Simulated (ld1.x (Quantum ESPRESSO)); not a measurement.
## Ru (Z = 44): TM pseudisation with PBE, scalar-relativistic reference atom.

```json
{
 "Element": "ruthenium",
 "Generator": "ld1.x (Quantum ESPRESSO) 7.5",
 "Type": "norm-conserving Troullier–Martins (Kleinman–Bylander form)",
 "Functional": "PBE",
 "Relativity": "scalar-relativistic",
 "Frozen core": "[Ar] 3d10",
 "Valence charge": "16",
 "Reference configuration": "4s2 4p6 4d7 5s0.5 5p0.5",
 "Partial waves": "4p (bound): rc 1.20 bohr; 4d (bound): rc 0.40 bohr; 4s (bound): rc 1.65 bohr",
 "Local potential": "the s channel",
 "Core correction": "Bessel-smoothed model core inside 0.40 bohr"
}
```

Occupied shells without a wave of their own: 5p, 5s. They enter only through the test configuration that unscreens the potential, and ld1.x also counts them in the model core charge.

Problem. Is a potential produced?

Solution. No. ld1.x (Quantum ESPRESSO) 7.5 stopped with "run_pseudo: Errors in PS-KS equation": the pseudo-atom solver did not find the valence states with the expected number of nodes, which is the usual sign of a ghost state. The 4d radius of 0.40 bohr lies inside the outermost node of the all-electron wave at 0.48 bohr. Before that it printed "Warning: n=3, l=2 expected 0 nodes, found 1".

Time and hardware: the run behind this lasted 0.91 s of wall time on one thread (processor not recorded).
